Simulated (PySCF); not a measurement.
# Polarisability and C₆ of U⁸⁴⁺ (uranium, charge +84)

[He] 2s2 2p4, high-spin 3P determinant. Computed with PySCF 2.14 in an uncontracted even-tempered set (18 s from 70 bohr⁻², ratio 2.2; 13 p from 91 bohr⁻², ratio 2.2; 5 d from 350 bohr⁻², ratio 2.4; 5 f from 520 bohr⁻², ratio 2.4; 4 g from 780 bohr⁻², ratio 2.4), with scalar relativity by spin-free X2C-1e. Coupled (time-dependent) response in atomic units; α is the mean over directions.

| method | mean α (bohr³) | α xx, yy, zz | C₆ (like pair) | S(−4) |
| --- | --- | --- | --- | --- |
| UHF | 1.766e-05 | 2.189e-05, 9.186e-06, 2.189e-05 | 7.773e-08 | 5.779e-10 |
| PBE0 | 1.764e-05 | 2.186e-05, 9.201e-06, 2.186e-05 | 7.769e-08 | 5.784e-10 |

S(−4) is the Cauchy moment in α(ω) = α(0) + S(−4) ω² + …

Spin-orbit coupling is absent.

α(iu) at PBE0:

| u (hartree) | α(iu) (bohr³) |
| --- | --- |
| 0 | 1.764e-05 |
| 30.0 | 1.715e-05 |
| 60.0 | 1.593e-05 |
| 120 | 1.316e-05 |
| 180 | 1.116e-05 |
| 240 | 9.828e-06 |
| 300 | 8.867e-06 |
| 450 | 7.148e-06 |
| 600 | 5.852e-06 |
| 900 | 3.975e-06 |
| 1500 | 2.021e-06 |

For an ion, C₆ is the dispersion term alone; charge-induced terms of lower order in 1/R come first.

The components differ because the open shell of this determinant is not spherical; for a pure term their mean is the scalar polarisability.

Spin-orbit coupling is strong in this species (close to jj coupling), so the high-spin LS determinant is a model state, not a physical level.
